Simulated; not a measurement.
`CCCCCCCCCCS` was relaxed with r2SCAN-D4 (def2-SVP) in these states: charge +1 doublet, neutral singlet. The geometries follow in no particular order.

A:

```xyz
33

C     1.162   -2.274   -4.138
C     0.953   -3.133   -2.912
C    -0.213   -2.722   -1.993
C     0.079   -1.381   -1.300
C    -1.029   -1.038   -0.300
C    -0.835    0.349    0.343
C     0.343    0.449    1.299
C     0.545    1.827    1.934
C    -0.553    2.208    2.929
C    -0.264    3.514    3.673
S    -0.240    5.006    2.651
H     0.236   -2.163   -4.725
H     1.934   -2.707   -4.797
H     1.531   -1.265   -3.878
H     1.884   -3.222   -2.328
H     0.691   -4.169   -3.231
H    -0.381   -3.493   -1.222
H    -1.142   -2.655   -2.585
H     0.171   -0.594   -2.071
H     1.053   -1.420   -0.779
H    -1.075   -1.803    0.496
H    -2.002   -1.066   -0.818
H    -0.749    1.123   -0.443
H    -1.785    0.560    0.873
H     1.279    0.204    0.763
H     0.253   -0.320    2.090
H     1.519    1.840    2.453
H     0.610    2.604    1.147
H    -0.650    1.428    3.705
H    -1.538    2.270    2.433
H     0.717    3.503    4.174
H    -1.032    3.688    4.453
H    -1.474    4.853    2.102
```

B:

```xyz
33

C     2.8802   -2.1181   -3.2854
C     3.3538   -2.2418   -1.8389
C     2.2245   -2.4140   -0.8200
C     1.2703   -1.2239   -0.7178
C     0.2121   -1.4032    0.3709
C    -0.8275   -0.2824    0.4499
C    -0.2562    1.0783    0.8527
C    -1.2945    2.1990    0.9445
C    -2.3278    2.0137    2.0549
C    -3.2895    3.1869    2.2190
S    -4.3607    3.5262    0.7692
H     2.2628   -2.9853   -3.5759
H     3.7315   -2.0678   -3.9826
H     2.2735   -1.2122   -3.4444
H     3.9525   -1.3515   -1.5684
H     4.0413   -3.1024   -1.7553
H     2.6650   -2.6009    0.1770
H     1.6447   -3.3246   -1.0673
H     0.7612   -1.0613   -1.6863
H     1.8619   -0.3088   -0.5279
H     0.7136   -1.5056    1.3529
H    -0.3091   -2.3633    0.2003
H    -1.3381   -0.1848   -0.5281
H    -1.6096   -0.5817    1.1700
H     0.5166    1.3802    0.1243
H     0.2672    0.9779    1.8240
H    -0.7732    3.1604    1.1095
H    -1.8198    2.3032   -0.0219
H    -1.8054    1.8695    3.0209
H    -2.9143    1.0919    1.8874
H    -2.7316    4.1282    2.3619
H    -3.9272    3.0559    3.1078
H    -5.0482    2.3626    0.8233
```

Question: Judge from the bond lengths which geometry belongs to which state (an estimate).

Answer: A is the charge +1 doublet (C10–S11 1.809 Å, C1–C2 1.511 Å, C2–C3 1.541 Å); B is the neutral singlet (C10–S11 1.834 Å, C1–C2 1.527 Å, C2–C3 1.531 Å).

At r2SCAN-D4/def2-SVP the gap within one spin of the relaxed charge 1 doublet nearly closes, so an electron or hole may be smeared out by delocalisation error.

Run times: of two timed runs behind this (r2SCAN-D4/def2-SVP relaxation; inputs of 33 atoms), the shorter needed 27 s of wall time and the longer 98 s, on 4 threads of Intel Xeon at 2.7 GHz. Launch command: `dft run in.yaml --threads 4 --pin off --events-out ev --progress --plain --max-ram 6963MiB`. The hosts were shared, so the times are rough. The program was a development build.
